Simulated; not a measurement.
Two members of one family (Series TiCl2X2), computed with an electronic-structure code in the gas phase. The two geometries come from different levels. Binding counts from free atoms in the multiplicity of their measured ground term, without zero-point energy. Names give formal oxidation states. A dash marks a value that wasn't run or was left out as unsound. The structures are stationary points that may keep the symmetry of their start. Remarks come from the PBE and PBE0 runs and from stability tests at other levels; not every state was tested. HOMO above LUMO (over both spins in singlets and doublets, within one spin in higher multiplets; at PBE or PBE0), or a gap under 0.15 eV within one spin, warns that the state may not be the lowest or that an electron is smeared out.

First: Ti(OH)2Cl2 (singlet, charge 0, r2SCAN-D4/def2-SVP geometry).

```xyz
7

Ti   -0.366   -0.059    0.078
O     0.800    0.971   -0.735
H     0.855    1.778   -1.264
O     0.502   -1.382    0.858
H     1.445   -1.595    0.895
Cl   -1.786   -0.850   -1.413
Cl   -1.450    1.136    1.581
```

```tsv
level	HOMO (eV)	LUMO (eV)	gap (eV)	vertical IE (eV)	vertical triplet (eV)	binding per atom (eV)
PBE-D4/def2-TZVP	-7.54	-3.63	3.91	10.48	4.34	–
r2SCAN-D4/def2-TZVP	-7.92	-3.61	4.31	10.76	4.41	–
PBE0-D4/def2-SVP	-8.72	-2.66	6.06	–	–	4.02
PBE0-D4/def2-TZVP	-8.94	-2.74	6.20	10.98	4.30	4.01
HSE06-D4/def2-TZVP	-8.54	-3.12	5.42	–	–	4.02
```

Metal–donor distances: 2 × O 1.76 to 1.77 Å, 2 × Cl 2.21 Å. Remarks: gap within one spin near zero at PBE or PBE0 (+1 doublet), gap within one spin near zero at PBE or PBE0 (triplet).

Second: Ti(OiPr)2Cl2 (singlet, charge 0, PBE-D4/def2-SVP geometry).

| atom | x (Å) | y (Å) | z (Å) |
| --- | --- | --- | --- |
| Ti1 | -0.224 | 1.536 | -0.394 |
| O2 | -0.542 | 0.162 | -1.444 |
| C3 | -0.054 | -0.920 | -2.229 |
| C4 | 1.237 | -1.463 | -1.614 |
| C5 | 0.122 | -0.435 | -3.668 |
| H6 | -0.840 | -1.711 | -2.197 |
| H7 | 2.022 | -0.678 | -1.619 |
| H8 | 1.607 | -2.334 | -2.191 |
| H9 | 1.071 | -1.785 | -0.566 |
| H10 | -0.837 | -0.051 | -4.070 |
| H11 | 0.868 | 0.386 | -3.702 |
| H12 | 0.471 | -1.261 | -4.319 |
| O13 | 0.378 | 0.959 | 1.153 |
| C14 | 0.145 | 0.292 | 2.389 |
| C15 | -0.911 | -0.798 | 2.195 |
| C16 | -0.248 | 1.331 | 3.437 |
| H17 | 1.114 | -0.181 | 2.678 |
| H18 | -1.875 | -0.344 | 1.885 |
| H19 | -1.073 | -1.356 | 3.139 |
| H20 | -0.597 | -1.520 | 1.414 |
| H21 | 0.545 | 2.098 | 3.543 |
| H22 | -1.186 | 1.840 | 3.133 |
| H23 | -0.406 | 0.851 | 4.424 |
| Cl24 | -2.131 | 2.617 | 0.009 |
| Cl25 | 1.345 | 2.768 | -1.387 |

Problem. Estimate how these quantities change from the first to the second (second minus first).

Solution. 
```csv
level,Δ HOMO (eV),Δ LUMO (eV),Δ gap (eV),Δ vertical IE (eV),Δ vertical triplet (eV),Δ binding per atom (eV)
PBE-D4/def2-TZVP,0.63,0.65,0.02,-1.28,-0.12,–
r2SCAN-D4/def2-TZVP,0.68,0.64,-0.04,–,-0.17,–
PBE0-D4/def2-SVP,0.45,0.51,0.06,–,–,0.24
PBE0-D4/def2-TZVP,0.59,0.59,0.00,-1.14,-0.13,0.19
HSE06-D4/def2-TZVP,0.59,0.60,0.01,–,–,0.19
```

Metal–donor distances: 2 × O 1.76 Å, 2 × Cl 2.23 Å. Remarks: gap within one spin near zero at PBE or PBE0 (+1 doublet), gap within one spin near zero at PBE or PBE0 (triplet).

Cost: 25 timed runs behind this (inputs of 7 to 25 atoms) needed 1.4 to 50 s of wall time each (median 9.5 s), on 2 to 4 threads of AMD EPYC 7R13 or Arm Neoverse V2, plus one NVIDIA H100 GPU for 13 of the runs. Among them: PBE0-D4/def2-SVP single point (2 runs, 7 to 25 atoms), 1.4 to 4.6 s each on 2 to 4 threads, plus one NVIDIA H100 GPU for one of the runs; r2SCAN-D4/def2-TZVP single point (5 runs, 7 to 25 atoms), 4 to 22 s each on 2 to 4 threads, plus one NVIDIA H100 GPU for 2 of the runs; PBE0-D4/def2-TZVP single point (7 runs, 7 to 25 atoms), 2.7 to 20 s each on 2 to 4 threads, plus one NVIDIA H100 GPU for 4 of the runs; r2SCAN-D4/def2-SVP relaxation (7 atoms), 50 s on 4 threads. The times give a sense of scale, and aren't a controlled comparison. The hosts and some GPUs were shared with other jobs. The program was a development build.
